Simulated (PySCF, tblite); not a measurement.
Isomers of C4H6ClFSi, one GFN2-xTB conformer each. Single-point energies are computed at PBE0/pcSseg-1 (PySCF, gas phase, no added dispersion term), electronic only.

```
                     SMILES  GFN2-xTB relative energy (kJ/mol)
      FC[C@]1(Cl)C=C[SiH2]1                              260.6
      C#CC[SiH2][C@@H](F)Cl                              328.5
C=C1[SiH2][C@@H](Cl)[C@H]1F                              260.6
          CC#C[Si@](C)(F)Cl                                0.0
```

Conformers: `[F:1][CH2:2][C@:3]1([Cl:4])[CH:5]=[CH:6][SiH2:7]1` with F1–C2–C3–Cl4 -81°; `[CH:1]#[C:2][CH2:3][SiH2:4][C@@H:5]([F:6])[Cl:7]` with C2–C3–Si4–C5 62°, C3–Si4–C5–F6 61°; `[CH2:1]=[C:2]1[SiH2:3][C@@H:4]([Cl:5])[C@H:6]1[F:7]` with C1–C2–Si3–C4 157°, C2–Si3–C4–Cl5 -100°, Si3–C4–C6–F7 -139°, C1–C2–C6–C4 -156°.

Q: What does PBE0/pcSseg-1 give for the same structures?

A: 
```json
{"SMILES": "CC#C[Si@](C)(F)Cl", "PBE0/pcSseg-1 E (Eh)": "-1005.04306", "PBE0/pcSseg-1 (kJ/mol)": "0.0", "GFN2-xTB (kJ/mol)": "0.0", "point group": "C1"}
{"SMILES": "FC[C@]1(Cl)C=C[SiH2]1", "PBE0/pcSseg-1 E (Eh)": "-1004.90230", "PBE0/pcSseg-1 (kJ/mol)": "369.6", "GFN2-xTB (kJ/mol)": "260.6", "point group": "C1"}
{"SMILES": "C=C1[SiH2][C@@H](Cl)[C@H]1F", "PBE0/pcSseg-1 E (Eh)": "-1004.89966", "PBE0/pcSseg-1 (kJ/mol)": "376.5", "GFN2-xTB (kJ/mol)": "260.6", "point group": "C1"}
{"SMILES": "C#CC[SiH2][C@@H](F)Cl", "PBE0/pcSseg-1 E (Eh)": "-1004.87646", "PBE0/pcSseg-1 (kJ/mol)": "437.4", "GFN2-xTB (kJ/mol)": "328.5", "point group": "C1"}
```

Both levels put the same isomer lowest; measured from each level's own lowest isomer, the values differ by up to 115.9 kJ/mol (C=C1[SiH2][C@@H](Cl)[C@H]1F: 260.6 against 376.5). As drawn, the lowest has an Si–F bond, which the highest lacks. Neighbours about 10 kJ/mol apart or less (FC[C@]1(Cl)C=C[SiH2]1 and C=C1[SiH2][C@@H](Cl)[C@H]1F) can change places with a better method, another conformer or zero-point energy.

Q: Which frontier levels, dipoles and rotational constants go with these structures?

A: 
```tsv
SMILES	HOMO (eV, PBE0/pcSseg-1)	LUMO (eV)	dipole (D)	A, B, C (MHz)
CC#C[Si@](C)(F)Cl	-8.12	-0.19	3.31	2440, 962.5, 855.7
FC[C@]1(Cl)C=C[SiH2]1	-7.84	-0.81	2.84	2106, 1634, 1274
C=C1[SiH2][C@@H](Cl)[C@H]1F	-7.81	-1.07	3.10	2265, 1686, 1167
C#CC[SiH2][C@@H](F)Cl	-7.75	0.29	2.19	3115, 887.0, 848.3
```

Q: What happens when harmonic zero-point energies from GFN2-xTB frequencies are added?

A: 
```json
{"SMILES": "CC#C[Si@](C)(F)Cl", "ZPE (kJ/mol)": "229.8", "electronic (kJ/mol)": "0.0", "with ZPE (kJ/mol)": "0.0"}
{"SMILES": "FC[C@]1(Cl)C=C[SiH2]1", "ZPE (kJ/mol)": "221.1", "electronic (kJ/mol)": "369.6", "with ZPE (kJ/mol)": "360.9"}
{"SMILES": "C=C1[SiH2][C@@H](Cl)[C@H]1F", "ZPE (kJ/mol)": "221.5", "electronic (kJ/mol)": "376.5", "with ZPE (kJ/mol)": "368.2"}
{"SMILES": "C#CC[SiH2][C@@H](F)Cl", "ZPE (kJ/mol)": "213.4", "electronic (kJ/mol)": "437.4", "with ZPE (kJ/mol)": "421.1"}
```

The zero-point energies span 16.4 kJ/mol. The order is unchanged.

Wall times with 13 atoms in the input: PBE0/pcSseg-1 NMR shielding in PySCF (4 runs), 38 to 56 s each. They ran on one thread of Arm Neoverse N1 or Intel Xeon at 2.5 GHz. Each time covers all that its run computed. The hosts were shared with other jobs.
